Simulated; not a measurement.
Values are calculated unless marked as measured or tabulated.
Bh13+, 94 electrons, occupied as [Rn] 5f8.

Level of theory: scalar-relativistic Kohn-Sham, SCAN, spin-polarised, spherical densities, finite nucleus; open shells are filled with parallel spins first (spin-orbit coupling, left out, can overturn this in heavy ions); meta-GGA in the generalised Kohn-Sham scheme; Fermi nuclear charge, rms radius 5.97 fm (estimated from 0.836 A^(1/3) + 0.57 fm) (a radial shooting solver on a logarithmic mesh with Libxc functionals).

Energy parts (eV):
| part | energy |
|---|---|
| total | -1127449.10 |
| kinetic | 1438609.50 |
| electron-nucleus | -2932571.44 |
| Hartree | 383266.56 |
| exchange-correlation | -16753.73 |

Orbitals (lengths in bohr, moments of r in powers of bohr; <r^-3> diverges for s and p1/2):
orbital  occ.  eigenvalue (eV)      <r>  <r^-3>      <r^2>
1s down     1        -170287.9  0.01069       -  0.0001649
1s up       1        -170287.9  0.01069       -  0.0001649
2s up       1        -34154.80  0.04481       -   0.002411
2s down     1        -34154.68  0.04481       -   0.002411
2p up       3        -26523.81  0.04411   93310   0.002397
2p down     3        -26523.68  0.04411   93310   0.002397
3s up       1        -9243.157   0.1164       -    0.01557
3s down     1        -9241.898   0.1164       -    0.01557
3p up       3        -7186.872   0.1246   24090    0.01807
3p down     3        -7185.331   0.1246   24100    0.01807
3d up       5        -5809.385   0.1146    2255    0.01534
3d down     5        -5807.913   0.1146    2255    0.01534
4s up       1        -2762.161   0.2487       -    0.06981
4s down     1        -2761.095   0.2487       -    0.06982
4p up       3        -2093.327   0.2752    6864    0.08599
4p down     3        -2092.396   0.2752    6861    0.08595
4d up       5        -1565.986   0.2843   602.9    0.09281
4d down     5        -1564.806   0.2841   602.9    0.09272
4f up       7        -1060.092   0.2715   140.9    0.08514
4f down     7        -1058.213   0.2714   140.9    0.08504
5s up       1        -870.3142   0.4950       -     0.2735
5s down     1        -864.0980   0.4937       -     0.2722
5p up       3        -649.6058   0.5625    1912     0.3542
5p down     3        -642.1981   0.5621    1924     0.3541
5d up       5        -457.8045   0.6299   151.3     0.4478
5d down     5        -450.4991   0.6316   151.1     0.4508
6s up       1        -319.9328   0.9687       -      1.040
6s down     1        -318.6158   0.9751       -      1.053
5f up       7        -276.9097   0.7364   26.98     0.6221
5f down     1        -270.3291   0.7417   26.68     0.6322
6p up       3        -251.8168    1.130   487.3      1.413
6p down     3        -250.6123    1.131   490.5      1.417

The highest occupied level is 6p down at -250.61 eV. Spin moment in Bohr magnetons: 6.

Empty levels of this run are not shown, since the potential may be unsettled where no density lies.

Time and hardware: the calculation behind this took 0.32 s of wall time on one thread (processor not recorded).
